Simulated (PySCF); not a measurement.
# How methods differ on the ionisation energy of Th⁸³⁺

Th⁸³⁺ [He] 2s2 2p3 [2p1/2^2 2p3/2^1, M_J = 3/2] → Th⁸⁴⁺ [He] 2s2 2p2 [2p1/2^2, M_J = 0], as a difference of total energies. All numbers are calculated (PySCF 2.14, the two-component X2C-1e Hamiltonian, in an uncontracted even-tempered set (16 s from 80 bohr⁻², ratio 2.4; 13 p from 100 bohr⁻², ratio 2.4; 5 d from 340 bohr⁻², ratio 2.6; 4 f from 510 bohr⁻², ratio 2.6)). Correlated levels: nothing frozen; the 20 highest virtual spinors dropped. "Screened" scales the spin-orbit matrix elements by Boettger's factors to mimic the two-electron term; Breit and QED terms are absent.

```
                    method  ionisation energy (eV)
           GHF (spin-free)                 26423.8
          GMP2 (spin-free)                 26424.2
 GHF (screened spin-orbit)                 25384.6
GMP2 (screened spin-orbit)                 25385.2
```

For this ion Breit and QED terms and the two-electron picture change, all absent here, outweigh the correlation shift from GHF to GMP2.

The spin-free rows relax to the high-spin LS determinant and lack the spin-orbit shift.

The labels give the starting determinants; with spin-orbit coupling the two ends relaxed to ⟨J²⟩ = 3.75, ⟨L²⟩ = 2.66, ⟨S²⟩ = 1.45 and ⟨J²⟩ = 0.00, ⟨L²⟩ = 1.33, ⟨S²⟩ = 1.33.

For comparison: 25360 ± 190 eV (theoretical estimate listed by NIST; NIST Atomic Spectra Database, ionization energies).
